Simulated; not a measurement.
`BCBCl` + `[SbH3]` → `Cl[BH][SbH2]` + `BC`  (formal exchange of groups at a B–C bond)

Computed with an electronic-structure code on PBE0-D4/def2-TZVP structures; ΔE is electronic, products minus reactants. CCSD(T)/CBS adds triple-zeta CCSD(T) − MP2 to the extrapolated MP2 energy (def2 sets, frozen cores). This one scheme is used for every species. DFT in def2-TZVPP. HSE06 is defined as in plane-wave codes. Elements past krypton have def2 core potentials. For Sb outer-core shells are correlated without core-valence functions, which leaves a few kJ/mol of doubt a bond. Each species was taken in one conformer, which may not be the lowest.

| level | ΔE (kJ/mol) |
| --- | --- |
| PBE-D4 | 17.9 |
| HSE06-D4 | 18.4 |
| BHLYP-D4 | 19.5 |
| MP2/def2-SVP | 26.1 |

**Question.** What does CCSD(T)/CBS give? (An estimate is asked.)

**Answer.** The calculation gave: +14.3 kJ/mol. The listed levels differ from it by 3.6, 4.1, 5.2, 11.8 kJ/mol.

Largest T1 diagnostic among the species: 0.015.

Leaving LDA and LC-ωPBE aside and taking each functional with its dispersion term where it has one, the values, not all of them listed here, spread over 11.4 kJ/mol, from PBE-D4 to B97M-V. LDA lies +8.0 kJ/mol from PBE without D4. At CCSD(T), def2-SVP lies +11.9 kJ/mol from the extrapolated value and def2-TZVPP +4.8 kJ/mol.

CCSD(T)/CBS has its own doubt, a few kJ/mol and more with outer-core shells, so smaller differences from it don't rank the levels.

Wall times of runs on species here (4 to 9 atoms): CCSD(T)/def2-SVP single point (4 runs), 0.3 to 2.9 s each; BHLYP-D4/def2-TZVPP single point (4 runs), 0.4 to 3.4 s each; B97M-V/def2-TZVPP single point (4 runs), 3.1 to 75 s each; PBE0-D4/def2-TZVP vibrational analysis (4 runs), 3.5 s to 2 min each. They ran on 2 threads of Arm Neoverse V1 or Arm Neoverse V2 (where recorded). Some hosts were shared with other jobs. The program was a development build.
